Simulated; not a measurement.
Ideal-gas functions of CH5ClOSn (`[CH3][SnH]([OH])[Cl]`) at 600 K and 1 bar, from a frequency run at PBE0-D4/def2-TZVP.

Molar mass 187.21 g/mol, point group C1 (symmetry number 1), electronic degeneracy 1, moments of inertia 119.453, 222.836, 283.683 u Å². Harmonic wavenumbers (cm⁻¹, unscaled): 45, 112, 135, 154, 193, 363, 536, 556, 577, 634, 775, 790, 853, 1231, 1447, 1449, 1944, 3075, 3176, 3181, 3895.

Use S(trans) = R[1.5 ln M + 2.5 ln T − 1.1517]; rotational temperatures θ = 24.2544 K / I; S(rot) = R[ln(√π/σ · √(T³/θAθBθC)) + 1.5]; for each mode x = 1.438777 ν̃/T, S = R[x/(eˣ − 1) − ln(1 − e⁻ˣ)] and H = RT x/(eˣ − 1); 1 cm⁻¹ = 0.0119627 kJ/mol; R = 8.31446 J/(mol·K).

Task: By hand: the entropy, in J/(mol·K).

Result: Translation 188.6. Rotation: θ = 0.203, 0.1088, 0.0855 K, giving 123.1. Vibration, mode by mode: 26.83, 19.27, 17.73, 16.64, 14.79, 9.73, 6.78, 6.51, 6.25, 5.59, 4.26, 4.14, 3.68, 1.80, 1.19, 1.18, 0.45, 0.04, 0.04, 0.03, 0.01, in all 146.9. Electronic 0.0. Sum 458.6 J/(mol·K).

Task: By hand: H − E and G − E in kJ/mol, counted from the electronic energy.

Result: Zero-point energy ½ × 25121 × 0.0119627 = 150.3; thermal vibration 40.8; translation, rotation and pV give 4 RT = 20.0. H − E = 211.1 kJ/mol, and G − E = 211.1 − 600 × 458.6/1000 = -64.1 kJ/mol.

Vibration gives 32 % of the entropy, 63.8 J/(mol·K) of it from the modes under 150 cm⁻¹: soft modes count most, and the harmonic formula is weakest for them. The sum counts one conformer and one mirror image; others add a mixing term.

Wall-clock times of runs on this molecule (9 atoms): PBE0-D4/def2-TZVP relaxation, 1.8 min; PBE0-D4/def2-TZVP vibrational analysis, 1.9 min. They ran on 4 threads of Arm Neoverse V1. The hosts were shared, and the program was a development build.
